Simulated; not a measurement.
Computed with an electronic-structure code on PBE0-D4/def2-TZVP structures; ΔE is electronic, products minus reactants. CCSD(T)/CBS adds triple-zeta CCSD(T) − MP2 to the extrapolated MP2 energy (def2 sets, frozen cores). This one scheme is used for every species. Functionals use def2-TZVPP. Each species was taken in one conformer, which may not be the lowest.

Reaction (substitution at a C–C bond): `BC(=C)C[SiH3]` + H₂S → `BC(=C)S` + `C[SiH3]`

`BC(=C)C[SiH3]`:

Z-matrix (Å, degrees):
```
C
Si 1 1.884
C 1 1.500 2 110.3
H 1 1.094 2 107.6 3 -121.0
H 1 1.095 2 108.2 3 122.9
H 2 1.488 1 111.0 3 173.9
H 2 1.488 1 109.8 3 53.4
H 2 1.487 1 109.5 3 -65.7
C 3 1.344 1 121.5 2 99.0
B 3 1.542 1 121.2 2 -80.4
H 9 1.089 3 122.6 1 2.1
H 9 1.084 3 120.6 1 -178.1
H 10 1.197 3 119.2 1 177.8
H 10 1.198 3 121.3 1 -3.2
```

H₂S:

Z-matrix (Å, degrees):
```
S
H 1 1.341
H 1 1.341 2 92.3
```

`BC(=C)S`:

Z-matrix (Å, degrees):
```
B
C 1 1.538
H 1 1.195 2 118.2
H 1 1.197 2 121.7 3 -180.0
C 2 1.345 1 118.7 3 -0.1
S 2 1.762 1 121.6 3 179.9
H 5 1.087 2 123.5 1 -180.0
H 5 1.083 2 119.3 1 0.0
H 6 1.340 2 96.5 1 -0.1
```

`C[SiH3]`:

```xyz
8

C     0.532    0.639   -0.532
Si   -0.476   -0.572    0.476
H    -0.104    1.426   -0.943
H     1.027    0.133   -1.364
H     1.301    1.111    0.084
H    -1.151    0.120    1.608
H     0.393   -1.641    1.037
H    -1.521   -1.215   -0.365
```

```json
{"species": "`BC(=C)C[SiH3]`", "r2SCAN0 energy (Eh)": "-433.95069"}
{"species": "H₂S", "r2SCAN0 energy (Eh)": "-399.36997"}
{"species": "`BC(=C)S`", "r2SCAN0 energy (Eh)": "-502.15520"}
{"species": "`C[SiH3]`", "r2SCAN0 energy (Eh)": "-331.16822"}
```

Q: Work out ΔE.

A: ΔE = (-502.15520) + (-331.16822) − (-433.95069) − (-399.36997) = -0.00276 Eh = -1.7 kcal/mol. CCSD(T)/CBS gives -0.4 kcal/mol.

Largest T1 diagnostic among the species: 0.012.

From r2SCAN to r2SCAN0 (25 % exact exchange), in def2-TZVPP and without D4, ΔE moves by +0.9 kcal/mol. Leaving LDA and LC-ωPBE aside and taking each functional with its dispersion term where it has one, the values, not all of them listed here, spread over 2.0 kcal/mol, from r2SCAN-D4 to BHLYP-D4. LDA lies +1.6 kcal/mol from PBE without D4.

Wall-clock times of runs on species here (3 to 14 atoms): PBE0-D4/def2-TZVPP single point (4 runs), 0.25 to 2.4 s each; LC-wPBE/def2-TZVPP single point (3 runs), 0.75 to 2.4 s each; r2SCAN-D4/def2-TZVPP single point (4 runs), 0.45 to 4.6 s each; PBE0-D4/def2-TZVP relaxation (4 runs), 0.6 to 25 s each; CCSD(T)/def2-TZVPP single point (4 runs), 0.3 s to 2.5 min each; PBE0-D4/def2-TZVP vibrational analysis (4 runs), 2.9 s to 3.2 min each. They ran on 2 to 4 threads of Arm Neoverse V2 or Intel Xeon 6975P-C (where recorded). Some hosts were shared, so the times are rough. The program was a development build.
